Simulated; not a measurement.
Results of a calculation; reference values are marked as such.
Species: Ac4+. Configuration: [Hg] 6p5. Code: a radial shooting solver on a logarithmic mesh with Libxc functionals. Model: scalar-relativistic Kohn-Sham, LDA (Slater exchange, Perdew-Wang correlation), spin-unpolarised, spherical densities, point nucleus.

Normalised radial functions P(r) = r R(r), r in bohr:

r	5s
0.002448	0.2200
0.003831	0.2610
0.005948	0.2740
0.009236	0.2234
0.01434	0.0679
0.02227	-0.1899
0.03457	-0.4050
0.05368	-0.2629
0.08336	0.3249
0.1294	0.5356
0.201	-0.3930
0.312	-0.7113
0.4845	0.8076
0.7523	1.3775
1.168	0.4892
1.814	0.0436
2.816	0.0006
4.373	0.0000

5s: eigenvalue -298.20 eV, 4 radial nodes at r = 0.0163, 0.0668, 0.173, 0.395 bohr, <r> = 0.713 bohr, 90 % of the charge inside 1.01 bohr.

The run behind this took 0.16 s of wall time on one thread (processor not recorded).
